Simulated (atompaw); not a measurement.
## Scattering properties, PAW (atompaw) potential for Ce (Z = 58)

- Element: Ce (Z = 58)
- Generator: atompaw 4.2.0.5
- Type: PAW
- Functional: PBE
- Relativity: scalar-relativistic
- Frozen core: [Kr] 4d10
- Valence charge: 12
- Reference configuration: 4f1 5s2 5p6 5d1 6s1.5 6p0.5
- Partial waves: 5s (bound): rc 2.30 bohr; 6s (bound): rc 3.00 bohr; 5p (bound): rc 3.00 bohr; 6p (bound): rc 3.00 bohr; 5d (bound): rc 3.00 bohr; 5d channel at 1.55 Ry: rc 2.70 bohr; 4f (bound): rc 1.90 bohr; 4f channel at 1.55 Ry: rc 1.90 bohr
- Local potential: bessel scheme, radius 2.90 bohr
- Core correction: smooth core density matched at 1.90 bohr
- Augmentation charge: sinc compensation charge, radius 2.80 bohr; PAW radius 3.00 bohr; waves and projectors: custom rrkj gramschmidtortho

The phase is arctan(r·u′/u) with u = r·R(r), unwrapped; energies in Ry, scanned from -5 to 5 Ry. A pole is an energy at which the radial function vanishes at the test radius. The pseudo phase is shifted by a multiple of π to meet the all-electron one at the reference energy, and phase errors are pseudo minus all-electron; the curves can meet again beyond the range given. Levels narrower than the energy grid can be missing from the lists of poles.

```tsv
channel	radius (bohr)	reference energy (Ry)	poles, all-electron	poles, pseudo	unbroken range about the reference energy with phases within 0.05 rad	phase error 1 Ry above the reference energy (rad)
s	3.01	-0.30	-2.94, 2.72	-2.94, 2.59	below 3.9	-0.004
p	3.01	-0.12	-1.54, 3.94	-1.54, 3.36	below 1.0	-0.032
d	3.01	-0.26	0.54	0.54	the whole range	+0.000
f	3.01	-0.44	-0.39, 3.15	-0.39, 3.32	below 4.0	+0.006
```

Phases in the p channel:

```json
{"E (Ry)": "-5.00", "all-electron": "1.406", "pseudo": "1.405"}
{"E (Ry)": "-4.52", "all-electron": "1.394", "pseudo": "1.393"}
{"E (Ry)": "-4.04", "all-electron": "1.379", "pseudo": "1.378"}
{"E (Ry)": "-3.56", "all-electron": "1.359", "pseudo": "1.358"}
{"E (Ry)": "-3.08", "all-electron": "1.327", "pseudo": "1.326"}
{"E (Ry)": "-2.60", "all-electron": "1.266", "pseudo": "1.265"}
{"E (Ry)": "-2.12", "all-electron": "1.008", "pseudo": "1.005"}
{"E (Ry)": "-1.64", "all-electron": "-1.479", "pseudo": "-1.479"}
{"E (Ry)": "-1.16", "all-electron": "-1.712", "pseudo": "-1.713"}
{"E (Ry)": "-0.68", "all-electron": "-1.803", "pseudo": "-1.803"}
{"E (Ry)": "-0.20", "all-electron": "-1.898", "pseudo": "-1.898"}
{"E (Ry)": "0.28", "all-electron": "-2.058", "pseudo": "-2.059"}
{"E (Ry)": "0.76", "all-electron": "-2.468", "pseudo": "-2.485"}
{"E (Ry)": "1.24", "all-electron": "-3.566", "pseudo": "-3.646"}
{"E (Ry)": "1.72", "all-electron": "-4.254", "pseudo": "-4.307"}
{"E (Ry)": "2.20", "all-electron": "-4.479", "pseudo": "-4.521"}
{"E (Ry)": "2.68", "all-electron": "-4.584", "pseudo": "-4.624"}
{"E (Ry)": "3.16", "all-electron": "-4.646", "pseudo": "-4.690"}
{"E (Ry)": "3.64", "all-electron": "-4.690", "pseudo": "-4.742"}
{"E (Ry)": "4.12", "all-electron": "-4.725", "pseudo": "-4.794"}
{"E (Ry)": "4.60", "all-electron": "-4.757", "pseudo": "-4.857"}
```

Timing: the atompaw run behind this needed 11 s (wall time) on one thread (processor not recorded).
